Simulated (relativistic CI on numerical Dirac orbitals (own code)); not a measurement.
# One change at a time: Ac7+

Base calculation: Dirac-Coulomb-Breit CI, KLI orbitals optimised for each configuration, model QED (radiative potential, 1s self-energy scaled to tabulated hydrogen-like ionisation energies), unscaled Slater integrals.

Configurations in the expansion (outside the closed core [Xe] 4f14): 5d10 6s2 6p2, 5d10 6s 6p3, 5d10 6s2 6p 6d, 5d10 6s2 6p 5f, 5d10 6p4, 5d10 6s 6p2 6d, 5d10 6s2 6p 6f, 5d10 6s2 5f 6d, 5d10 6s2 6p 7s, 5d10 6s2 5f 7s, 5d10 6s 6p2 5f, 5d10 6s2 6p 6g, 5d10 6s2 6p 7p, 5d10 6s 6p 5f2, 5d10 6s 6p2 6f, 5d10 6p3 5f, 5d9 6s2 6p2 5f, 5d10 6s2 6p 7d, 5d10 6p3 6d, 5d10 6s 6p2 6g, 5d10 6s2 5f 5g, 5d10 6s 6p2 7s, 5d10 6s2 6p 8s, 5d10 6s2 6p 5g, 5d10 6s 6p 6d2, 5d10 6s2 5f2, 5d10 6s 5f2 6d, 5d10 6s2 6d2, 5d10 6s 6d3, 5d10 6p2 5f2, 5d10 6p 5f2 6d, 5d10 6p 5f3, 5d10 6p 5f2 6f, 5d10 6p 5f2 7s, 5d10 6p2 6d2, 5d10 6p 6d3, 5d10 6p 5f 6d2, 5d10 6p 6d2 6f, 5d10 6p 6d2 7s, 5d10 6s2 6d 7s, 5d10 6s 6d2 7s, 5d10 6s2 6f2, 5d10 6s 6d 6f2, 5d10 6s2 7s2, 5d10 6s 6d 7s2, 5d10 6s 6p 5f 6d, 5d10 6s 5f 6d2, 5d10 6s 5f 6d 6f, 5d10 6s 5f 6d 7s, 5d10 6s2 5f 6f, 5d10 6s2 5g2, 5d10 6s 5g2 6d, 5d10 6s 6p 5f 7s, 5d10 6s 5f2 7s, 5d10 6p 5f 6d 7s, 5d10 6s 5f 6f 7s, 5d10 6s 5f 7s2. Double excitations out of closed p, d and f shells are left out; levels of such configurations are missing from the list, as are those of other unlisted configurations, and high levels can miss mixing partners. These lack a partner that the ground configuration has and come out too high: 5d9 6s2 6p2 5f, 5d10 6s 6p2 6f, 5d10 6s 6p2 6g, 5d10 6s2 6p 6g, 5d10 6s2 6p 7p.

The lowest level and the first level of each name with at least 55 % of one term (blank where a level has no safe partner in the second run):

| Level | Base (cm⁻¹) | Shift (cm⁻¹) |
| --- | --- | --- |
| 5d10 6s2 6p2 3P_0 | 0 | 0 |
| 5d10 6s2 6p2 3P_1 | 61309 | -61309 |
| 5d10 6s2 6p2 1D_2 | 68500 |  |
| 5d10 6s2 6p2 3P_2 | 135635 |  |
| 5d10 6s2 6p2 1S_0 | 154684 | -124408 |
| 5d10 6s2 6p 5f 3G_3 | 190492 |  |
| 5d10 6s2 6p 5f 3F_2 | 201143 | -112177 |
| 5d10 6s2 6p 6d 3F°_2 | 250304 | -68820 |
| 5d10 6s 6p3 3D°_3 | 256822 | -151312 |
| 5d10 6s2 6p 5f 3F_4 | 262245 |  |
| 5d10 6s2 6p 5f 3G_5 | 265616 | -172343 |
| 5d10 6s2 6p 5f 3D_2 | 267120 | -165718 |
| 5d10 6s2 6p 5f 3D_1 | 271432 | -170029 |
| 5d10 6s 6p3 3P°_0 | 275399 | -152087 |
| 5d10 6s2 6p 5f 1G_4 | 276589 | -167598 |
| 5d10 6s2 6p 5f 1D_2 | 283168 | -167955 |
| 5d10 6s 6p2 5f 5G°_2 | 320829 | -149373 |
| 5d10 6s2 6p 7s 3P°_0 | 331848 |  |
| 5d10 6s2 6p 6d 3F°_4 | 332563 | -151079 |
| 5d10 6s2 6p 6d 3P°_0 | 339914 | -140383 |
| 5d10 6s 6p2 5f 5G°_4 | 369047 |  |
| 5d10 6s 6p2 5f 5G°_5 | 372559 | -201103 |

At this charge configurations can still be misplaced by up to about 7 % of their energy. Levels and lines within the n = 5 or 6 shells can be off by up to 10 % or somewhat more, and those that change n by about 2 %, since core polarisation is missing. Levels that differ in their count of f electrons can be misplaced by several ten thousand cm⁻¹, since the correlation energy of f electrons is missing or only estimated; rates across such gaps can be off by orders of magnitude.

Task: One thing was changed in a second run, which moved the levels as shown. Which?
A. valence Slater integrals scaled by 0.9
B. non-relativistic limit
C. QED terms removed
D. one mean potential for all configurations
E. configuration mixing switched off
F. Breit term removed

Result: B. Non-relativistic limit. Without relativity the fine structure collapses and s electrons lose their extra binding.

LS names give the leading component of a level, which can be under half, so a name can repeat, a term be missing and a line seem to break the LS rules.

Run times: of two timed runs behind this, the shorter took 7.1 s of wall time and the longer 10 s, on one thread of Arm Neoverse V2. The hosts were shared with other jobs, which can slow a run.
